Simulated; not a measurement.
Results of a calculation; reference values are marked as such.
Ag II, 46 electrons, occupied as [Kr] 4d10.

Code: a radial shooting solver on a logarithmic mesh with Libxc functionals. Model: scalar-relativistic Kohn-Sham, PBE, spin-polarised, spherical densities, point nucleus.

Energy parts (eV):
part                       energy
total                 -144648.921
kinetic                150276.241
electron-nucleus      -349276.091
Hartree                 58403.130
exchange-correlation    -4052.201

Orbitals (lengths in bohr, moments of r in powers of bohr):
orbital  occ.  eigenvalue (eV)      <r^4>   <1/r>
1s          2        -25338.64  4.451e-06   49.43
2s          2        -3737.612  0.0007914   11.23
2p          6        -3353.304  0.0005675   10.85
3s          2        -691.8384    0.03699   3.944
3p          6        -565.6139    0.03960   3.757
3d         10        -366.5884    0.03803   3.530
4s          2        -103.2766      1.347   1.511
4p          6         -66.8240      2.108   1.355
4d         10         -15.6387      11.79  0.9800

The highest occupied level is 4d at -15.639 eV. The density falls to 0.001 e/bohr^3 at r = 3.59 bohr. Summed over all electrons, <r^2> = 35.21 bohr^2, which gives a Langevin (diamagnetic) susceptibility term of -27.9 x 10^-6 cm^3/mol. For comparison, the ionisation energy in NIST's Atomic Spectra Database is 21.484 eV (measured). In exact Kohn-Sham theory the highest level is minus the ionisation energy, but local and semilocal functionals leave it too shallow, through self-interaction and a potential that decays too fast; potentials with the right tail come closer.

Time and hardware: the run behind this took 0.27 s on one thread (processor not recorded).
